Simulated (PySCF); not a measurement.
**C11H14O3S: Orbital levels and atomic charges**

System: C11H14O3S (non-ionic photoacid generator), SMILES CC(C)(C(=O)c1ccccc1)S(C)(=O)=O.

Cartesian coordinates (Å):
```
  1 C    -0.3405   -1.8645    0.2091
  2 C    -1.0674   -0.6248   -0.2739
  3 C    -2.0930   -0.9369   -1.3514
  4 C    -0.2004    0.5532   -0.6474
  5 O    -0.6863    1.5110   -1.2130
  6 C     1.2482    0.4974   -0.3217
  7 C     2.1690    0.5447   -1.3644
  8 C     3.5257    0.5245   -1.0941
  9 C     3.9711    0.4930    0.2168
 10 C     3.0556    0.4739    1.2567
 11 C     1.6970    0.4666    0.9954
 12 S    -2.0645   -0.0377    1.1912
 13 C    -3.1189    1.3305    0.6300
 14 O    -2.9177   -1.1289    1.5768
 15 O    -1.1620    0.4652    2.1918
 16 H     0.3605   -2.2220   -0.5439
 17 H     0.2028   -1.6608    1.1276
 18 H    -1.0711   -2.6437    0.4152
 19 H    -2.4539   -0.0208   -1.8141
 20 H    -1.6479   -1.5611   -2.1250
 21 H    -2.9273   -1.4746   -0.9054
 22 H     1.8153    0.5860   -2.3841
 23 H     4.2357    0.5479   -1.9078
 24 H     5.0302    0.4922    0.4289
 25 H     3.3988    0.4679    2.2803
 26 H     0.9799    0.4774    1.8023
 27 H    -3.9555    0.9104    0.0889
 28 H    -3.4549    1.8400    1.5245
 29 H    -2.5287    1.9941    0.0108
```

Method: PBE0/6-31G*, gas phase, PySCF, fitting set def2-universal-JFIT up to Ne and JKFIT beyond, grid level 1.

Q: Give the orbital energies near the gap.

A: 
```csv
orbital,eV
HOMO-4,-8.55
HOMO-3,-8.17
HOMO-2,-7.59
HOMO-1,-7.38
HOMO,-7.30
LUMO,-1.44
LUMO+1,-0.10
LUMO+2,0.07
LUMO+3,1.59
```

Q: Give the partial charges of the non-hydrogen atoms.

A: 
| atom | Mulliken | IAO | Hirshfeld |
| --- | --- | --- | --- |
| C1 | -0.55 | -0.43 | -0.11 |
| C2 | -0.29 | -0.18 | 0.02 |
| C3 | -0.55 | -0.43 | -0.11 |
| C4 | 0.37 | 0.37 | 0.16 |
| O5 | -0.42 | -0.40 | -0.22 |
| C6 | 0.02 | -0.06 | -0.01 |
| C7 | -0.18 | -0.14 | -0.04 |
| C8 | -0.18 | -0.15 | -0.04 |
| C9 | -0.16 | -0.14 | -0.04 |
| C10 | -0.18 | -0.14 | -0.04 |
| C11 | -0.20 | -0.15 | -0.04 |
| S12 | 1.19 | 1.96 | 0.49 |
| C13 | -0.76 | -0.63 | -0.10 |
| O14 | -0.55 | -0.89 | -0.32 |
| O15 | -0.55 | -0.90 | -0.31 |

Cost: the PySCF run behind this (29 atoms in its input) took 2.6 min of wall time on one thread of Arm Neoverse N1, with a peak memory of 0.6 GiB. The host was shared with other jobs, which can slow a run.
